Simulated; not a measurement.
Reactions of CH8InNSi (`N[CH]([SiH3])[InH2]`).

Computed with an electronic-structure code on PBE0-D4/def2-TZVP structures; ΔE is electronic, products minus reactants. CCSD(T)/CBS is the MP2 limit (def2-TZVPP, def2-QZVPP) plus CCSD(T) − MP2 in def2-TZVPP, frozen cores. This one scheme is used for every species, atoms too. For atomizations the MP2-based limit and the directly extrapolated one differ by several kJ/mol either way, and by 10 to 25 for some Ge, Se and Sn compounds, so smaller differences from it don't rank the levels. DFT in def2-TZVPP. B3LYP here is the variant with VWN-RPA as its local correlation; programs differ in this. Open shells (•) are unrestricted, without spin–orbit coupling. Spin–orbit coupling would lower the free atoms: a little for C, Si; strongly for In. def2 core potentials past Kr. Bonds to As, In are less sure, by a few kJ/mol each and by 10 to 20 or more in all where they break to atoms, as the def2 sets lack core-valence functions. Scalar relativity is left out up to krypton. Each species was taken in one conformer, which may not be the lowest.

| reaction | ωB97M-V (eV) | PBE0-D4 (eV) | B3LYP-D4 (eV) | MP2/CBS(def2) (eV) | CCSD(T)/CBS(def2) (eV) |
| --- | --- | --- | --- | --- | --- |
| `N[CH]([SiH3])[InH2]` + `C[NH][InH2]` → `C[N]([SiH3])[InH2]` + `N[CH2][InH2]` | -0.64 | -0.57 | -0.62 | -0.68 | -0.65 |
| `N[CH]([SiH3])[InH2]` + `C[SiH](O)[SiH3]` → `C[SiH]([SiH3])[SiH3]` + `N[CH](O)[InH2]` | 1.37 | 1.19 | 1.31 | 1.55 | 1.42 |
| `N[CH]([SiH3])[InH2]` + `CO[SiH](N)[SiH3]` → `N[SiH]([SiH3])[InH2]` + `COC(N)[SiH3]` | 1.15 | 1.02 | 1.12 | 1.33 | 1.23 |
| `N[CH]([SiH3])[InH2]` + `[AsH3]` → `N[CH]([AsH2])[InH2]` + SiH₄ | 0.21 | 0.20 | 0.19 | 0.11 | 0.15 |
| `N[CH]([SiH3])[InH2]` + `N=C(O)O` → `N=C(O)[O][InH2]` + `NC[SiH3]` | -0.88 | -0.81 | -0.90 | -0.87 | -0.90 |
| `N[CH]([SiH3])[InH2]` + `CC=N` → `C/C=[N]\[InH2]` + `NC[SiH3]` | -0.33 | -0.31 | -0.38 | -0.34 | -0.34 |
| `N[CH]([SiH3])[InH2]` → C• + 8 H• + In• + N• + Si• | 36.79 | 36.39 | 36.59 | 36.57 | 36.74 |
| `N[CH]([SiH3])[InH2]` + H₂ → `[SiH3][CH2][InH2]` + NH₃ | -1.39 | -1.36 | -1.32 | -1.39 | -1.40 |
| `N[CH]([SiH3])[InH2]` + `C=N` → `C=[N][InH2]` + `NC[SiH3]` | -0.23 | -0.19 | -0.24 | -0.20 | -0.20 |

Largest T1 diagnostic: 0.017, for `C/C=[N]\[InH2]`.

Wall times of runs on species here (2 to 14 atoms): PBE0-D4/def2-TZVPP single point (23 runs), 0.05 to 4.9 s each on 2 to 4 threads, plus one NVIDIA H100 GPU for one of the runs; wB97M-V/def2-TZVPP single point (23 runs), 0.15 to 21 s each on 2 to 4 threads, plus one NVIDIA H100 GPU for one of the runs; MP2/def2-QZVPP single point (16 runs), 2.8 to 40 s each on 2 to 4 threads, plus one NVIDIA H100 GPU for 2 of the runs; PBE0-D4/def2-TZVP vibrational analysis (21 runs), 0.15 s to 4 min each on 2 to 4 threads, plus one NVIDIA H100 GPU for one of the runs. They ran on various AMD EPYC, Arm Neoverse and Intel Xeon processors (where recorded). Some hosts and some GPUs were shared, and the program was a development build.
